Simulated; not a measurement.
All-electron atom: Au II in [Xe] 4f14 5d10. Method: scalar-relativistic Kohn-Sham, exchange-only B88, spin-polarised, spherical densities, point nucleus; computed with a radial shooting solver on a logarithmic mesh with Libxc functionals.

Unscreened Slater integrals over Kohn-Sham orbitals (hartree). They are taken over the spin-up orbitals.

| integral | value |
|---|---|
| F0(5d,5d) | 0.57372 |
| F2(5d,5d) | 0.29082 |
| F4(5d,5d) | 0.19038 |
| F0(5d,5p) | 0.67003 |
| F2(5d,5p) | 0.32187 |
| G1(5d,5p) | 0.38241 |
| G3(5d,5p) | 0.23544 |
| F0(5d,4f) | 0.75658 |
| F2(5d,4f) | 0.16730 |
| F4(5d,4f) | 0.076498 |
| G1(5d,4f) | 0.052591 |
| G3(5d,4f) | 0.049815 |
| G5(5d,4f) | 0.039935 |
| F0(5d,5s) | 0.69650 |
| G2(5d,5s) | 0.24507 |
| F0(5p,5p) | 0.83846 |
| F2(5p,5p) | 0.45093 |
| F0(5p,4f) | 1.0356 |
| F2(5p,4f) | 0.31983 |
| G2(5p,4f) | 0.12041 |
| G4(5p,4f) | 0.10215 |
| F0(5p,5s) | 0.89542 |
| G1(5p,5s) | 0.59521 |
| F0(4f,4f) | 1.8341 |
| F2(4f,4f) | 0.91114 |
| F4(4f,4f) | 0.58025 |
| F6(4f,4f) | 0.42000 |
| F0(4f,5s) | 1.1655 |
| G3(4f,5s) | 0.15872 |
| F0(5s,5s) | 0.96941 |

Cost: the calculation behind this took 0.36 s of wall time on one thread (processor not recorded).
